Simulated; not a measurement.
Si3N5⁻. Charge -1, multiplicity 1. Geometry PBE0-D4/def2-SVPD, basis def2-TZVPD.

```xyz
8

Si    1.8410    1.1675    1.4295
Si    0.0141   -0.0125    0.2868
Si   -1.8631    0.8013   -2.1708
N     0.4037   -1.6051    0.9580
N     1.2122   -1.4233    1.9196
N     2.0792   -0.4600    1.9129
N    -0.9001    0.0821   -1.0656
N    -2.7870    1.4500   -3.2705
```

```csv
run,HOMO (eV),LUMO (eV)
A,-2.60,0.00
B,-1.25,-0.41
C,-1.63,-0.63
D,-4.44,1.94
E,-1.43,-0.60
F,-2.46,0.03
```

Another isomer (singlet) lies 1.79 eV lower at PBE0-D4/def2-TZVPD; other spin states weren't run for this one.

Q: The runs used BLYP, PBE, PBE0, r2SCAN, r2SCAN0, ωB97M-V. Estimate which is which.

A: A r2SCAN0 (25 % exact exchange); B BLYP (0 % exact exchange); C r2SCAN (0 % exact exchange); D ωB97M-V (range-separated); E PBE (0 % exact exchange); F PBE0 (25 % exact exchange). Exact exchange lowers occupied and raises empty levels; among semilocal functionals meta-GGAs tend to open the gap a little, and such runs are hard to tell apart. The gap grows from 0.82 eV (PBE) to 6.38 eV (ωB97M-V). The restricted singlet is unstable towards broken spin symmetry in Hartree–Fock (as tested in another run); at r2SCAN0-D4/def2-TZVPD, BLYP-D4/def2-TZVPD, r2SCAN-D4/def2-TZVPD, ωB97M-V/def2-TZVPD and others this wasn't settled.

Time and hardware: 6 timed runs behind this (inputs of 8 atoms) took 5 to 23 s of wall time each (median 9.3 s), on 4 threads of Arm Neoverse V1. Among them: BLYP-D4/def2-TZVPD single point, 5 s; wB97M-V/def2-TZVPD single point, 23 s. The times give a sense of scale, and aren't a controlled comparison. The hosts were shared, so the times are rough. The program was a development build.
